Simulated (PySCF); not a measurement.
Some computed properties have been withheld. Give your best values.

C6H4FNO2.
Bonds: O1–N2 (double), N2–O3, N2–C4, C4–C5 (aromatic), C5–C6 (aromatic), C6–C7 (aromatic), C7–C8 (aromatic), C8–F9, C8–C10 (aromatic), C4–C10 (aromatic). Hydrogens: H11 on C5; H12 on C6; H13 on C7; H14 on C10.

Conformer (atom-mapped SMILES and torsion angles): `[O:1]=[N+:2]([O-:3])[c:4]1[cH:5][cH:6][cH:7][c:8]([F:9])[cH:10]1`: O1–N2–C4–C5 180°.

```json
{"property": "point group", "level": "PBE0-D3(BJ)/def2-TZVP", "value": "?"}
{"property": "rotational constants A, B, C", "level": "PBE0-D3(BJ)/def2-TZVP", "value": "2.754, 0.979, 0.722 GHz"}
{"property": "dipole moment", "level": "B97-2/pcSseg-2", "value": "?"}
{"property": "HOMO energy", "level": "B97-2/pcSseg-2", "value": "?"}
{"property": "LUMO energy", "level": "B97-2/pcSseg-2", "value": "-2.80 eV"}
{"property": "13C chemical shifts (computed TMS as zero) by class", "level": "GIAO B97-2/pcSseg-2", "value": "?"}
{"property": "1H chemical shifts (computed TMS as zero) by class", "level": "GIAO B97-2/pcSseg-2", "value": "?"}
{"property": "isotropic shieldings of nuclei other than C and H, by class", "level": "GIAO B97-2/pcSseg-2", "value": "?"}
```

Electronic properties: PySCF, gas phase, density fitting. Geometry: PBE0-D3(BJ)/def2-TZVP; no solvent, vibrations or thermal averaging.

(1) Give the point group.

(2) What is the dipole moment?

(3) The isotropic shieldings of nuclei other than C and H, by class?

(4) What are the 13C chemical shifts (computed TMS as zero) by class?

(5) Give the HOMO energy.

(6) What are the 1H chemical shifts (computed TMS as zero) by class?

Results:

(1) Cs.

(2) 4.01 D.

(3) -132 (N2), -282 (O1/O3), 288 (F9) ppm.

(4) 172.9 (C8), 156.7 (C4), 136.7 (C6), 128.2 (C7), 126.1 (C5), 118.5 (C10) ppm.

(5) -7.82 eV.

(6) 8.51 (H11), 8.42 (H14), 7.72 (H12), 7.59 (H13) ppm.

In atomic units the dipole is 1.58 e·bohr (1 au = 2.5417 D). With B = h/(8π²I), that is 505.379 GHz u Å² over I, the principal moments of inertia are 183.5, 516.4 and 699.9 u Å² (most abundant isotopes). A dipole of 4.01 D is allowed in Cs, and pure rotational transitions are dipole-allowed.

For the NMR shielding job (B97-2/pcSseg-2), the run took 99 s wall, 3.5 min CPU on Intel Xeon at 2.70 GHz, 2 threads, shared host with 64 logical CPUs at a one-minute load of 72, and the process peaked at 2.8 GiB of memory.
